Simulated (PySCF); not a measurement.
Geometry:
```tsv
atom	x (Å)	y (Å)	z (Å)
F1	2.725	1.242	-0.567
C2	2.125	0.020	-0.346
C3	0.623	0.122	-0.528
C4	-0.054	-1.223	-0.248
Si5	-1.907	-0.918	0.049
N6	-1.734	0.690	0.675
Si7	-0.185	1.463	0.567
H8	2.385	-0.269	0.678
H9	2.587	-0.681	-1.052
H10	0.438	0.387	-1.574
H11	0.384	-1.657	0.654
H12	0.143	-1.930	-1.056
H13	-2.697	-0.935	-1.188
H14	-2.491	-1.809	1.055
H15	-2.514	1.172	1.084
H16	0.453	1.573	1.883
H17	-0.285	2.762	-0.097
```

Geometry: GFN2-xTB; GIAO shifts from PySCF, gas phase, non-relativistic, averaged over equivalent atoms.

At BP86/6-31G* (126 basis functions, 20 s wall time on 1 thread of an Arm Neoverse V2, shared host):
```tsv
atoms	δ (ppm)
F1	-235.4
C2	87.0
C3	29.9
C4	10.8
Si7	6.4
Si5	-0.3
N6	0.8
H14	5.42
H13	5.40
H17	5.40
H16	5.30
H9	5.26
H8	4.91
H10	2.30
H12	1.05
H11	0.75
H15	-1.03
```

References, each an isolated molecule treated in the same way: 19F (σref 159.42) vs CFCl3; TMS for 13C (σref 192.19), 29Si (σref 404.19), 1H (σref 32.35); 15N (σref 258.75) vs NH3.

Question: Estimate the result of repeating the calculation with PBE0/pcSseg-1.

Answer: 
```tsv
atoms	δ at PBE0/pcSseg-1	change
F1	-229.4	+6.0
C2	91.9	+4.9
C3	28.1	-1.8
C4	9.4	-1.4
Si7	-16.2	-22.6
Si5	-21.0	-20.7
N6	8.9	+8.1
H14	5.11	-0.31
H13	5.07	-0.33
H17	5.07	-0.33
H16	4.89	-0.41
H9	5.20	-0.06
H8	4.63	-0.28
H10	1.94	-0.36
H12	0.95	-0.10
H11	0.53	-0.22
H15	-0.52	+0.51
```

References, each an isolated molecule treated in the same way: 19F (σ = 170.95 ppm) against CFCl3; 13C (σ = 186.93 ppm) and 29Si (σ = 349.16 ppm) and 1H (σ = 31.72 ppm) against TMS; 15N (σ = 267.73 ppm) against NH3.

The largest change is at Si7 (silicon bonded to C, N, 2 H, in a 5-membered ring). Cost: 183 basis functions, 27 s wall time on 1 thread of an Arm Neoverse V2, shared host. The order of the carbon signals is the same at both levels.

Unscaled 19F shifts against computed CFCl3 carry errors that often reach 10 to 50 ppm. Experimental scales use liquid or dissolved standards, which lie at an offset from isolated NH3 (liquid NH3: subtract about 20 ppm).
